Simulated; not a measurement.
`O[SiH](F)CF` + `[SiH3]C[SiH2][GaH2]` → `O[SiH]([GaH2])CF` + `F[SiH2]C[SiH3]`  (redistribution)

Calculated with an electronic-structure code (gas phase, PBE0-D4/def2-TZVP geometries, no zero-point term in ΔE). CBS: MP2 limit from def2 TZ/QZ plus the TZ coupled-cluster correction, frozen cores. Functionals use def2-TZVPP. B3LYP here is the variant with VWN-RPA as its local correlation; programs differ in this. HSE06 is defined as in plane-wave codes. For Ga outer-core shells are correlated without core-valence functions, which leaves a few kJ/mol of doubt a bond. Scalar relativity is left out up to krypton. Each species was taken in one conformer, which may not be the lowest.

```json
{"level": "B3LYP-D4", "ΔE (kJ/mol)": "28.3", "difference from CCSD(T)/CBS": "-3.9"}
{"level": "r2SCANh-D4", "ΔE (kJ/mol)": "34.2", "difference from CCSD(T)/CBS": "2.0"}
{"level": "CAM-B3LYP-D4", "ΔE (kJ/mol)": "25.8", "difference from CCSD(T)/CBS": "-6.4"}
{"level": "BLYP", "ΔE (kJ/mol)": "18.4", "difference from CCSD(T)/CBS": "-13.8"}
{"level": "HSE06", "ΔE (kJ/mol)": "32.8", "difference from CCSD(T)/CBS": "0.6"}
{"level": "LC-ωPBE", "ΔE (kJ/mol)": "29.1", "difference from CCSD(T)/CBS": "-3.1"}
{"level": "RPA@PBE/def2-TZVPP", "ΔE (kJ/mol)": "27.6", "difference from CCSD(T)/CBS": "-4.6"}
{"level": "HF/def2-TZVPP", "ΔE (kJ/mol)": "15.7", "difference from CCSD(T)/CBS": "-16.5"}
{"level": "MP2/def2-TZVPP", "ΔE (kJ/mol)": "32.5", "difference from CCSD(T)/CBS": "0.3"}
{"level": "CCSD/def2-TZVPP", "ΔE (kJ/mol)": "30.1", "difference from CCSD(T)/CBS": "-2.1"}
{"level": "CCSD(T)/CBS", "ΔE (kJ/mol)": "32.2", "difference from CCSD(T)/CBS": "0"}
```

Largest T1 diagnostic among the species: 0.013.

At CCSD(T), def2-SVP lies −11.6 kJ/mol from the extrapolated value and def2-TZVPP −0.1 kJ/mol. Leaving LDA and LC-ωPBE aside and taking each functional with its dispersion term where it has one, the values, not all of them listed here, spread over 11.1 kJ/mol, from B2PLYP to HSE06-D4. LDA lies +13.4 kJ/mol from PBE without D4.

CCSD(T)/CBS has its own doubt, a few kJ/mol and more with outer-core shells, so smaller differences from it don't rank the levels.

Wall-clock times of runs on species here (9 to 13 atoms): LC-wPBE/def2-TZVPP single point (4 runs), 2 to 4.2 s each; CAM-B3LYP-D4/def2-TZVPP single point (4 runs), 2.6 to 6.5 s each; r2SCANh-D4/def2-TZVPP single point (4 runs), 3.4 to 9.5 s each; CCSD(T)/def2-SVP single point (4 runs), 2.4 to 12 s each; PBE0-D4/def2-TZVP relaxation (4 runs), 13 s to 1.9 min each; CCSD(T)/def2-TZVPP single point (4 runs), 63 s to 5.5 min each. They ran on 4 threads of various AMD EPYC, Arm Neoverse and Intel Xeon processors. The hosts were shared, so the times are rough. The program was a development build.
